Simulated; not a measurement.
All-electron atom: Rg in [Rn] 5f14 6d10 7s1 (a chosen configuration; the ground configuration is not known). Method: Dirac Kohn-Sham, B86b exchange with PBE correlation, spin-unpolarised, spherical densities, finite nucleus; Fermi nuclear charge, rms radius 6.05 fm (estimated from 0.836 A^(1/3) + 0.57 fm); computed with a radial shooting solver on a logarithmic mesh with Libxc functionals.

Normalised radial functions P(r) = r R(r) (large component), r in bohr:

| r | 6d5/2 |
|---|---|
| 0.001404 | 0.0000 |
| 0.001934 | 0.0001 |
| 0.002685 | 0.0002 |
| 0.003697 | 0.0005 |
| 0.005132 | 0.0012 |
| 0.007068 | 0.0028 |
| 0.009811 | 0.0066 |
| 0.01351 | 0.0145 |
| 0.01876 | 0.0310 |
| 0.02583 | 0.0604 |
| 0.03586 | 0.1076 |
| 0.04938 | 0.1623 |
| 0.06855 | 0.1922 |
| 0.0944 | 0.1356 |
| 0.131 | -0.0431 |
| 0.1805 | -0.2321 |
| 0.2505 | -0.2018 |
| 0.345 | 0.1176 |
| 0.4789 | 0.3821 |
| 0.6595 | 0.1748 |
| 0.9156 | -0.3711 |
| 1.261 | -0.7515 |
| 1.75 | -0.7643 |
| 2.41 | -0.5480 |
| 3.346 | -0.2979 |
| 4.608 | -0.1266 |
| 6.397 | -0.0380 |
| 8.809 | -0.0076 |
| 12.23 | -0.0008 |

6d5/2: eigenvalue -5.460 eV, 3 radial nodes at r = 0.123, 0.312, 0.738 bohr, <r> = 1.94 bohr, 90 % of the charge inside 3.03 bohr.

The run behind this took 0.28 s of wall time on one thread (processor not recorded).
